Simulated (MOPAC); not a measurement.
MOPAC input (PM3):

```
PM3 FORCE THERMO(298,298) PRECISE LET CHARGE=-1 GEO-OK AUX(PRECISION=9) THREADS=1
H2F3

F     0.10498051 1   -0.23126668 1   -0.71338186 1
F     2.07244527 1   -0.56185585 1    0.88985733 1
H     1.31497431 1   -0.43155425 1    0.28392670 1
F    -2.17765474 1    0.79359331 1   -0.17504594 1
H    -1.30199353 1    0.40310385 1   -0.37159192 1
```

Output:

```
 *******************************************************************************
 **                                                                           **
 **                              MOPAC v23.2.5                                **
 **                                                                           **
 *******************************************************************************
 ** MOPAC's Digital Object Identifier: https://doi.org/10.5281/zenodo.6511958 **
 **                                                                           **
 ** Please cite the open-source release paper for use of this MOPAC version:  **
 ** J. E. Moussa and J. J. P. Stewart (2026)                                  **
 ** MOPAC: An open-source semiempirical molecular orbital program             **
 ** J. Open Source Softw., 11(119), 8025, https://doi.org/10.21105/joss.08025 **
 *******************************************************************************

                              PM3 CALCULATION RESULTS

 *******************************************************************************
 *  PM3        - The PM3 Hamiltonian to be used
 *  GEO-OK     - OVERRIDE INTERATOMIC DISTANCE AND OTHER SAFETY CHECKS
 *
 *
 *
 *                 CHARGE ON SYSTEM = -1
 *
 *
 *
 *  LET        - OVERRIDE SOME SAFETY CHECKS
 *  PRECISE    - TIGHTER CRITERIA TO BE USED
 *  FORCE      - FORCE CALCULATION SPECIFIED
 *  AUX        - OUTPUT AUXILIARY INFORMATION
 *  THERMO     - THERMODYNAMIC QUANTITIES TO BE CALCULATED
 *******************************************************************************
PM3 FORCE THERMO(298,298) PRECISE LET CHARGE=-1 GEO-OK AUX(PRECISION=9) THREADS=1
 H2F3

   ATOM   CHEMICAL          X               Y               Z
  NUMBER   SYMBOL      (ANGSTROMS)     (ANGSTROMS)     (ANGSTROMS)

     1       F          0.10498051  *  -0.23126668  *  -0.71338186  *
     2       F          2.07244527  *  -0.56185585  *   0.88985733  *
     3       H          1.31497431  *  -0.43155425  *   0.28392670  *
     4       F         -2.17765474  *   0.79359331  *  -0.17504594  *
     5       H         -1.30199353  *   0.40310385  *  -0.37159192  *

          CARTESIAN COORDINATES

    NO.       ATOM           X           Y           Z

     1         F          0.1050     -0.2313     -0.7134
     2         F          2.0724     -0.5619      0.8899
     3         H          1.3150     -0.4316      0.2839
     4         F         -2.1777      0.7936     -0.1750
     5         H         -1.3020      0.4031     -0.3716

  H: (PM3): J. J. P. STEWART, J. COMP. CHEM. 10, 209 (1989).
  F: (PM3): J. J. P. STEWART, J. COMP. CHEM. 10, 209 (1989).

           Empirical Formula: H2 F3  =     5 atoms

      MOLECULAR POINT GROUP   :   C2v

[...]
 TRANSITION DIPOLE   0.0000         F 2 -- H 3         +50.0% ( 72.0%)      0.0%
 TRAVEL (Ang.)       0.4981
 REDUCED MASS        0.4880
 EFFECTIVE MASS      1.1454
 FORCE CONSTANT      0.0892

 VIBRATION          5    2B2         ATOM PAIR     ENERGY CONTRIBUTION    RADIAL
 FREQUENCY           559.22         F 2 -- H 3         +50.0% ( 52.5%)     14.8%
 TRANSITION DIPOLE   1.4554         F 4 -- H 5         +50.0% ( 52.5%)     14.8%
 TRAVEL (Ang.)       0.2134
 REDUCED MASS        2.6472
 EFFECTIVE MASS     13.3438
 FORCE CONSTANT      0.4877

 VIBRATION          6    1B1         ATOM PAIR     ENERGY CONTRIBUTION    RADIAL
 FREQUENCY           581.34         F 4 -- H 5         +50.0% ( 68.5%)      0.0%
 TRANSITION DIPOLE   1.2583         F 2 -- H 3         +50.0% ( 68.5%)      0.0%
 TRAVEL (Ang.)       0.4928
 REDUCED MASS        0.4776
 EFFECTIVE MASS      1.2530
 FORCE CONSTANT      0.0951

 VIBRATION          7    3A1         ATOM PAIR     ENERGY CONTRIBUTION    RADIAL
 FREQUENCY           589.96         F 4 -- H 5         +50.0% ( 66.7%)      0.7%
 TRANSITION DIPOLE   1.1795         F 2 -- H 3         +50.0% ( 66.7%)      0.7%
 TRAVEL (Ang.)       0.4923
 REDUCED MASS        0.4716
 EFFECTIVE MASS      1.8420
 FORCE CONSTANT      0.0967

 VIBRATION          8    3B2         ATOM PAIR     ENERGY CONTRIBUTION    RADIAL
 FREQUENCY          3643.20         F 2 -- H 3         +50.0% ( 72.6%)    100.0%
 TRANSITION DIPOLE   5.3860         F 4 -- H 5         +50.0% ( 72.6%)    100.0%
 TRAVEL (Ang.)       0.1967
 REDUCED MASS        0.4786
 EFFECTIVE MASS      1.3518
 FORCE CONSTANT      3.7426

 VIBRATION          9    4A1         ATOM PAIR     ENERGY CONTRIBUTION    RADIAL
 FREQUENCY          3836.81         F 4 -- H 5         +50.0% ( 68.9%)    100.0%
 TRANSITION DIPOLE   2.0484         F 2 -- H 3         +50.0% ( 68.9%)    100.0%
 TRAVEL (Ang.)       0.1915
 REDUCED MASS        0.4790
 EFFECTIVE MASS      1.3199
 FORCE CONSTANT      4.1548

      SYMMETRY NUMBER FOR POINT-GROUP C2v =  2

          SYSTEM IS A GROUND STATE

 H2F3

          MOLECULE IS NOT LINEAR

          THERE ARE  9 GENUINE VIBRATIONS IN THIS SYSTEM
          THIS THERMODYNAMICS CALCULATION IS LIMITED TO
          MOLECULES WHICH HAVE NO INTERNAL ROTATIONS

                    CALCULATED THERMODYNAMIC PROPERTIES
                                          *
   TEMP. (K)   PARTITION FUNCTION   H.O.F.    ENTHALPY  HEAT CAPACITY ENTROPY
                                   KCAL/MOL   CAL/MOLE    CAL/K/MOL  CAL/K/MOL

 298.00  VIB.     0.1517D+02                  1304.7382     8.9303     9.7817
         ROT.     0.3271D+05                   888.2803     2.9808    23.6388
         INT.     0.4961D+06                  2193.0185    11.9111    33.4205
         TRA.     0.4383D+27                  1480.4672     4.9680    38.1435
         TOT.                     -220.418    3673.4856    16.8791    71.5640

   *: NOTE: HEATS OF FORMATION ARE RELATIVE TO THE
            ELEMENTS IN THEIR STANDARD STATE AT 298K
              (=  Standard Enthalpy of Formation).

            Hvib:  Zero-point energy is not included.
                   frequencies of less than zero cm-1 are not included.
            Hrot = (3/2)RT
            Htra = (3/2)RT + pV = (5/2)RT

            Heat capacity is Cp, not Cv

          For more information, see: HTTP://OpenMOPAC.net/Manual/thermochemistry.html

           FORCE CONSTANT IN CARTESIAN COORDINATES (Millidynes/A)

    ATOM   CHEMICAL       X               Y               Z
   NUMBER   SYMBOL  FORCE CONSTANT  FORCE CONSTANT  FORCE CONSTANT

      1       F        1.872091        0.974319        0.054705
      2       F        8.267425        0.073313        0.072596
      3       H        7.942906        0.187599        0.187212
      4       F        3.154264        5.186474        0.072596
      5       H        3.095987        5.034519        0.187212

 **********************
 *                    *
 * JOB ENDED NORMALLY *
 *                    *
 **********************

 == MOPAC DONE ==
```

The dipole moment of an ion depends on the origin.
